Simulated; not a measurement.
The gradient vanishes at this geometry of In2H4.

```xyz
6

In     0.0000     0.0000    -1.4168
In     0.0000     0.0000     1.4168
H      1.4856     0.0000    -2.3450
H     -1.4856     0.0000    -2.3450
H      1.4856     0.0000     2.3450
H     -1.4856     0.0000     2.3450
```
Charge 0, spin multiplicity 1.

**Question.** A frequency calculation with PBE-D3(BJ)/def2-TZVP with def2 ECPs, restricted follows. What does it show?

**Answer.** First-order saddle, 173i cm⁻¹. Harmonic wavenumbers (cm⁻¹): 173i, 152, 230, 348, 380, 460 (the lowest ones). The lowest imaginary mode moves mainly H4, H3, H6, H5. Stepping along it and relaxing lowers the energy by 2.81 kcal/mol: the network is kept, and the end is three-dimensional, 5 bonds (2 In with 3 neighbours), SMILES [InH2][InH2] (that point against this one: In–In 2.78 against 2.83 Å; H–In–In–H torsions 90° against 0/180°), and the point group is then D2d (minimum). The finite-difference Hessian keeps the D3 coordination weights fixed. Spin–orbit coupling is left out, which matters for heavy atoms.
